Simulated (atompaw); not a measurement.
## Logarithmic derivatives: C (Z = 6), PAW (atompaw)

atompaw 4.2.0.5 input, output lines left out:

```
C 6
GGA-PBESOL loggrid 1500 logderivrange -3 5 201
2 2 0 0 0 0
2 0 1.75
2 1 2.25
0 0 0
c
v
v
2
1.75 1.30 1.30 1.00
y
-0.45
n
y
1.1
n
y
-0.2
y
3.1
n
custom polynom vanderbiltortho sinc
bessel
1.75
1.75
1.75
1.75
1.65
1.75
```

The phase is arctan(r·u′/u) with u = r·R(r), unwrapped; energies in Ry, scanned from -3 to 5 Ry. A pole is an energy at which the radial function vanishes at the test radius. The pseudo phase is shifted by a multiple of π to meet the all-electron one at the reference energy, and phase errors are pseudo minus all-electron; the curves can meet again beyond the range given. Levels narrower than the energy grid can be missing from the lists of poles.

```json
{"channel": "s", "radius (bohr)": "1.75", "reference energy (Ry)": "-1.01", "poles, all-electron": "0.95", "poles, pseudo": "0.95", "unbroken range about the reference energy with phases within 0.05 rad": "the whole range", "phase error 1 Ry above the reference energy (rad)": "+0.000"}
{"channel": "p", "radius (bohr)": "1.75", "reference energy (Ry)": "-0.39", "poles, all-electron": "1.24", "poles, pseudo": "1.24", "unbroken range about the reference energy with phases within 0.05 rad": "the whole range", "phase error 1 Ry above the reference energy (rad)": "+0.000"}
{"channel": "d", "radius (bohr)": "1.75", "reference energy (Ry)": "-0.20", "poles, all-electron": "none", "poles, pseudo": "none", "unbroken range about the reference energy with phases within 0.05 rad": "the whole range", "phase error 1 Ry above the reference energy (rad)": "+0.000"}
```

Phases in the d channel:

```csv
E (Ry),all-electron,pseudo
-3.00,1.293,1.293
-2.52,1.277,1.277
-2.04,1.258,1.258
-1.56,1.235,1.235
-1.08,1.207,1.207
-0.60,1.172,1.172
-0.12,1.127,1.127
0.36,1.067,1.067
0.84,0.981,0.981
1.32,0.853,0.853
1.80,0.647,0.647
2.28,0.305,0.305
2.76,-0.190,-0.190
3.24,-0.667,-0.667
3.72,-0.986,-0.986
4.20,-1.179,-1.179
4.68,-1.301,-1.301
```

Time and hardware: the atompaw run behind this took 0.38 s of wall time on one thread (processor not recorded).
